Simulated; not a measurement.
Relaxation of CH5AlBN (9 atoms, charge 0, multiplicity 1), to a largest force component of 0.015 eV/Å in at most 40 steps.

Theory: RKS PBE0/def2-SVP.

```xyz
9
Properties=species:S:1:pos:R:3:forces:R:3
N -0.441 1.944 -1.189 -3.15 -0.10 0.54
Al 0.049 0.487 -0.148 1.69 1.18 -1.91
B 1.345 -1.073 0.457 2.23 1.59 -1.62
C -0.114 -1.056 0.857 -3.01 -1.15 3.04
H -0.864 1.598 -2.114 0.83 0.69 1.50
H -1.292 2.448 -0.702 1.93 -1.02 -1.34
H 2.461 -1.601 0.468 -0.86 -0.35 0.54
H -0.707 -1.873 0.360 0.11 0.07 0.64
H -0.347 -0.920 1.992 0.24 -0.92 -1.38
```

Problem. Where does it end, and by what steps?

Solution. It converged. After 13 steps the energy has fallen by 2.163 eV; H8 moved furthest, 1.27 Å.

```csv
step,energy less start (eV),largest force component (eV/Å),accepted
0,0.0000,3.148,yes
1,-0.8030,1.897,yes
2,-1.2263,1.371,yes
3,-1.4788,1.702,yes
4,-1.6943,1.650,yes
5,-1.8759,1.435,yes
6,-2.0795,0.536,yes
7,-2.1332,0.330,yes
8,-2.1252,1.152,no
9,-2.1543,0.288,yes
10,-2.1617,0.172,yes
11,-2.1632,0.073,yes
12,-2.1634,0.028,yes
13,-2.1635,0.014,yes
```

```xyz
9
Properties=species:S:1:pos:R:3
N -0.734 1.543 -1.168
Al 0.464 0.367 -0.604
B 1.355 -1.102 0.349
C 0.017 -1.030 0.963
H -0.712 1.968 -2.089
H -1.506 1.926 -0.633
H 2.382 -1.588 0.732
H -0.922 -0.634 0.510
H -0.255 -1.495 1.923
```

Time of the run: 27 s on 1 thread of AMD EPYC 9R45 96-Core Processor (Zen 5), with other jobs on the host, peak memory 0.17 GiB.
